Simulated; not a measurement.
Results of a calculation; reference values are marked as such.
All-electron atom: No LXVIII in [Ar] 3d10 4s2 4p5 (the NIST ground configuration). Code: a radial shooting solver on a logarithmic mesh with Libxc functionals. Model: Dirac Kohn-Sham, LB94 model potential, spin-unpolarised, spherical densities, finite nucleus; open shells fill j = l - 1/2 first; Fermi nuclear charge, rms radius 5.9 fm (estimated from 0.836 A^(1/3) + 0.57 fm).

Spin-orbit splittings of the eigenvalues, e(l+1/2) - e(l-1/2), with zeta = 2 splitting/(2l+1) and mean radii in bohr:

shell	occ.	splitting (eV)	zeta (eV)	<r> j=l-1/2	<r> j=l+1/2
2p	6	6548	4365	0.03790	0.04955
3p	6	1599	1066	0.1150	0.1346
3d	10	307.5	123.0	0.1151	0.1207
4p	5	555.3	370.2	0.2409	0.2694

The calculation behind this took 0.09 s of wall time on one thread (processor not recorded).
